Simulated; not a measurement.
Consider the redistribution: `N=C(S)N[SiH2]F` + `O[SiH2]O[SiH2]F` → `F[SiH2]O[SiH2]F` + `N=C(S)N[SiH2]O`.

Computed with an electronic-structure code on PBE0-D4/def2-TZVP structures; ΔE is electronic, products minus reactants. CBS: MP2 limit from def2 TZ/QZ plus the TZ coupled-cluster correction, frozen cores. DFT in def2-TZVPP. B3LYP here is the variant with VWN-RPA as its local correlation; programs differ in this. One conformer a species, not always the lowest.

`N=C(S)N[SiH2]F`:

Z-matrix (Å, degrees):
```
Si
N 1 1.733
F 1 1.593 2 112.5
H 1 1.481 2 104.0 3 115.4
H 1 1.471 2 111.2 3 -122.3
C 2 1.374 1 120.7 3 72.2
H 2 1.007 1 121.6 3 -99.7
S 6 1.784 2 112.1 1 172.4
N 6 1.265 2 119.3 1 -5.9
H 8 1.340 6 95.6 2 165.8
H 9 1.011 6 114.2 2 174.1
```

`O[SiH2]O[SiH2]F`:

Z-matrix (Å, degrees):
```
Si
O 1 1.636
O 1 1.635 2 111.3
H 1 1.482 2 106.5 3 -121.1
H 1 1.478 2 109.7 3 116.4
Si 2 1.618 1 148.5 3 -105.6
H 3 0.958 1 118.5 2 -72.4
F 6 1.593 2 109.0 1 -99.2
H 6 1.477 2 109.1 1 143.7
H 6 1.480 2 110.7 1 18.6
```

`F[SiH2]O[SiH2]F`:

Z-matrix (Å, degrees):
```
Si
O 1 1.622
F 1 1.593 2 109.2
H 1 1.476 2 108.4 3 117.3
H 1 1.477 2 110.2 3 -118.0
Si 2 1.622 1 153.0 3 46.0
F 6 1.593 2 109.2 1 46.2
H 6 1.476 2 108.4 1 163.6
H 6 1.477 2 110.2 1 -71.8
```

`N=C(S)N[SiH2]O`:

```xyz
12

N     0.164   -1.682   -0.659
C    -0.760   -0.913   -0.258
S    -2.445   -1.271   -0.675
N    -0.641    0.240    0.494
Si    0.839    1.110    0.764
O     1.362    1.962   -0.533
H     1.077   -1.401   -0.307
H    -2.146   -2.440   -1.259
H    -1.513    0.681    0.747
H     0.525    2.101    1.811
H     1.867    0.126    1.182
H     1.671    1.488   -1.306
```

Problem. Is it downhill or uphill in electronic energy at CCSD(T)/CBS, and by how much? (Best estimate.)

Solution. The calculation gave: Uphill: ΔE = +11.1 kJ/mol.

Problem. What do these levels give: r2SCAN-D4, PBE0-D4, B3LYP-D4, ωB97X-V, PBE, r2SCAN, HF/def2-TZVPP, MP2/def2-TZVPP, CCSD(T)/def2-TZVPP, HF/CBS(def2), MP2/CBS(def2), CCSD/CBS(def2)? (Estimate.)

Solution. The calculation gave: r2SCAN-D4 12.1, PBE0-D4 10.1, B3LYP-D4 10.3, ωB97X-V 9.9, PBE 11.8, r2SCAN 12.3, HF/def2-TZVPP 9.2, MP2/def2-TZVPP 11.0, CCSD(T)/def2-TZVPP 10.8, HF/CBS(def2) 9.3, MP2/CBS(def2) 11.3, CCSD/CBS(def2) 10.7 kJ/mol.

Largest T1 diagnostic among the species: 0.014.

Wall-clock times of runs on species here (9 to 12 atoms): PBE0-D4/def2-TZVPP single point (4 runs), 2.5 to 3.9 s each on 2 to 4 threads, plus one NVIDIA H100 GPU for one of the runs; r2SCAN-D4/def2-TZVPP single point (4 runs), 2.9 to 7 s each on 2 to 4 threads, plus one NVIDIA H100 GPU for one of the runs; PBE0-D4/def2-TZVP relaxation (4 runs), 27 to 52 s each on 2 to 4 threads, plus one NVIDIA H100 GPU for one of the runs; CCSD(T)/def2-TZVPP single point (4 runs), 4.9 s to 4.3 min each on 2 to 4 threads, plus one NVIDIA H100 GPU for one of the runs. They ran on various AMD EPYC and Arm Neoverse processors (where recorded). Some hosts and some GPUs were shared, and the program was a development build.
